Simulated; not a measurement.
Input (RPA@PBE/def2-TZVPP):

Input:
```yaml
crystal:
  periodic: [false, false, false]
  atoms:
    - {symbol: Cs, position_ang: [-0.00000000, -0.00000000, -2.00479487]}
    - {symbol: I, position_ang: [0.00000000, 0.00000000, 2.08044750]}
basis:
  gaussian:
    orbitals: def2-TZVPP
hamiltonian:
  xc: pbe
total_charge: 1
magnetization: {spin_polarized: true, initial_magnetization: 1}
correlation: {method: rpa, electrons: outside_noble_gas}
```

End of the output:

```
integrals: 0.05 GiB planned
702 factors; integrals over basis functions are off by at most 3.3e-4 eV
mean field: 0.24 GiB planned
mean field evaluation 1: about -8642.1919 eV, gradient 1.9e1 eV
mean field evaluation 2: about -8642.1905 eV, gradient 1.9e1 eV
mean field evaluation 4: about -8644.2895 eV, gradient 3.1e0 eV
mean field evaluation 8: about -8644.3341 eV, gradient 1.5e0 eV
mean field evaluation 16: about -8644.3433 eV, gradient 4.2e-4 eV
mean field evaluation 32: about -8643.8629 eV, gradient 6.5e0 eV
mean field evaluation 64: about -8644.3248 eV, gradient 1.6e0 eV
mean field evaluation 96: about -8644.3400 eV, gradient 2.6e-1 eV
mean field -8644.34329389 eV, -317.6737567039 hartree, gradient 3.2e-6 eV, S^2 0.752365; 11 other end points of the search recorded, 0 dependent functions left out
13 core orbitals not correlated, not the lowest: weight in the atoms' cores, before any rotation towards them, 0.996 or more for the frozen orbitals, at most 0.003 for the correlated occupied ones
reference -8609.11079142 eV, -316.3789861197 hartree; 4, 3 occupied and 69, 70 virtual orbitals, 702 factors
Total energy: -8615.02250224 eV, -316.5962374854 hartree
```
